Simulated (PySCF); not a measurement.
PySCF was given this input:
```python
from pyscf import gto, scf, dft

mol = gto.M(
    atom='''
O     0.851809    0.788827    0.420931
C     0.516099   -0.173020   -0.103227
O    -0.998995   -0.451134   -0.171286
H     0.998297   -1.033837   -0.565574
H    -1.558831    0.301028    0.137339
H    -1.358567   -0.930619   -0.949564
''',
    basis='aug-cc-pvdz',
    charge=1,
    spin=0,
    verbose=3,
)

mf = dft.RKS(mol)
mf.xc = 'blyp'
mf.kernel()
```

What does this run give for the Mulliken (on the basis functions themselves) charges in atom order, total energy, number of basis functions, nuclear repulsion energy, HOMO-LUMO gap, HOMO energy? (With diffuse functions in the basis, Mulliken charges depend strongly on the basis set and can have the wrong sign, so they are no measure of the real charge on each atom.)


```json
{
 "Mulliken (on the basis functions themselves) charges in atom order": "O1 -0.08, C2 0.95, O3 -0.08, H4 -0.23, H5 0.23, H6 0.22",
 "total_energy": "-190.015926 Ha",
 "number_of_basis_functions": "96",
 "nuclear_repulsion_energy": "75.6030 Eh",
 "HOMO-LUMO gap": "6.04 eV",
 "HOMO energy": "-14.82 eV"
}
```
